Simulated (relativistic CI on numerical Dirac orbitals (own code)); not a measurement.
**Inner-shell lines of Se²¹⁺**

Method of calculation: Dirac-Coulomb-Breit CI, KLI orbitals optimised for each configuration, model QED (radiative potential, 1s self-energy scaled to tabulated hydrogen-like ionisation energies), valence Slater integrals scaled by 0.9 (own radial code, finite nucleus).

Configuration list (outside the closed core 1s2 2p6): 2s²3s²3p, 2s3s²3p², 2s3s²3p4p, 2s3s3p³, 2s3s3p²4p, 2s²3s3p². Levels of other configurations are missing.

The table holds the strongest lines. The upper levels have an inner-shell vacancy. Auger decay, open to those above the ionisation limit, is not computed, and radiative decays to configurations outside the model are missing too. Absolute energies can be off by a few tenths of a per cent, so close lines can change order. LS names give the leading component, which can be well under half, for lower levels too. Brackets number the levels in order of energy.

```csv
λ (Å),Upper,Lower,A (s⁻¹),gA (s⁻¹)
7.50066,2s3s²3p² ⁴P5/2 [13],2s²3s²3p ²P°3/2 [2],3.76e+12,2.25e+13
7.49987,2s3s3p³ ⁴S°3/2 [20],2s²3s3p² ⁴P5/2 [5],1.73e+13,6.90e+13
7.49941,2s3s²3p² ²P1/2 [14],2s²3s²3p ²P°3/2 [2],8.42e+12,1.68e+13
7.49315,2s3s3p³ ²D°5/2 [26],2s²3s3p² ²D5/2 [7],8.44e+12,5.07e+13
7.488,2s3s²3p² ²D3/2 [15],2s²3s²3p ²P°3/2 [2],8.55e+12,3.42e+13
7.48588,2s3s3p³ ²D°3/2 [25],2s²3s3p² ²D3/2 [6],8.19e+12,3.28e+13
7.48168,2s3s3p³ ⁴S°3/2 [20],2s²3s3p² ⁴P3/2 [4],1.20e+13,4.81e+13
7.48132,2s3s3p³ ²D°5/2 [34],2s²3s3p² ²P3/2 [10],9.66e+12,5.79e+13
7.47111,2s3s3p³ ⁴P°3/2 [28],2s²3s3p² ²D3/2 [6],8.98e+12,3.59e+13
7.47049,2s3s3p³ ²P°3/2 [31],2s²3s3p² ²P1/2 [8],8.99e+12,3.60e+13
7.46722,2s3s3p³ ²D°5/2 [29],2s²3s3p² ²D5/2 [7],1.61e+13,9.64e+13
7.46075,2s3s3p³ ⁴S°3/2 [20],2s²3s3p² ⁴P1/2 [3],1.18e+13,4.70e+13
7.45761,2s3s²3p² ²P1/2 [14],2s²3s²3p ²P°1/2 [1],2.23e+13,4.47e+13
7.45579,2s3s²3p² ²D5/2 [16],2s²3s²3p ²P°3/2 [2],8.39e+12,5.03e+13
7.45271,2s3s3p³ ⁴D°7/2 [24],2s²3s3p² ⁴P5/2 [5],1.10e+13,8.77e+13
7.44814,2s3s²3p² ²D3/2 [17],2s²3s²3p ²P°3/2 [2],2.20e+13,8.81e+13
7.44632,2s3s²3p² ²D3/2 [15],2s²3s²3p ²P°1/2 [1],1.53e+13,6.11e+13
7.44628,2s3s3p³ ⁴D°3/2 [22],2s²3s3p² ⁴P3/2 [4],6.21e+12,2.48e+13
7.44607,2s3s3p³ ⁴D°5/2 [23],2s²3s3p² ⁴P3/2 [4],1.14e+13,6.85e+13
7.44436,2s3s3p³ ²P°1/2 [30],2s²3s3p² ²D3/2 [6],1.79e+13,3.58e+13
7.4414,2s3s3p³ ²P°3/2 [31],2s²3s3p² ²D3/2 [6],1.29e+13,5.14e+13
7.44087,2s3s3p³ ²P°1/2 [36],2s²3s3p² ²P3/2 [10],2.44e+13,4.88e+13
7.42593,2s3s3p³ ⁴D°1/2 [21],2s²3s3p² ⁴P1/2 [3],1.16e+13,2.32e+13
7.42554,2s3s3p³ ⁴D°3/2 [22],2s²3s3p² ⁴P1/2 [3],4.81e+12,1.93e+13
7.42479,2s3s3p³ ²D°5/2 [26],2s²3s3p² ⁴P5/2 [5],1.20e+13,7.21e+13
7.41518,2s3s²3p² ²S1/2 [18],2s²3s²3p ²P°3/2 [2],1.21e+13,2.43e+13
7.40677,2s3s3p³ ⁴P°1/2 [27],2s²3s3p² ⁴P3/2 [4],1.15e+13,2.30e+13
5.94901,2s3s3p²4p ⁴D°7/2 [73],2s²3s3p² ⁴P5/2 [5],4.76e+12,3.80e+13
5.94838,2s3s3p²4p ⁴D°5/2 [69],2s²3s3p² ⁴P3/2 [4],4.31e+12,2.58e+13
5.94711,2s3s3p²4p ²D°3/2 [92],2s²3s3p² ²D3/2 [6],4.38e+12,1.75e+13
5.94701,2s3s3p²4p ⁴P°5/2 [75],2s²3s3p² ⁴P5/2 [5],4.07e+12,2.44e+13
5.94339,2s3s3p²4p ²F°5/2 [96],2s²3s3p² ²D3/2 [6],3.33e+12,2.00e+13
5.93173,2s3s3p²4p ⁴D°7/2 [82],2s²3s3p² ⁴P5/2 [5],2.42e+12,1.94e+13
5.93127,2s3s²3p4p ²D5/2 [51],2s²3s²3p ²P°3/2 [2],7.20e+12,4.32e+13
5.93063,2s3s²3p4p ²D3/2 [44],2s²3s²3p ²P°1/2 [1],5.83e+12,2.33e+13
```

Timing: the calculation behind this needed 0.2 s of wall time on one thread (processor not recorded).
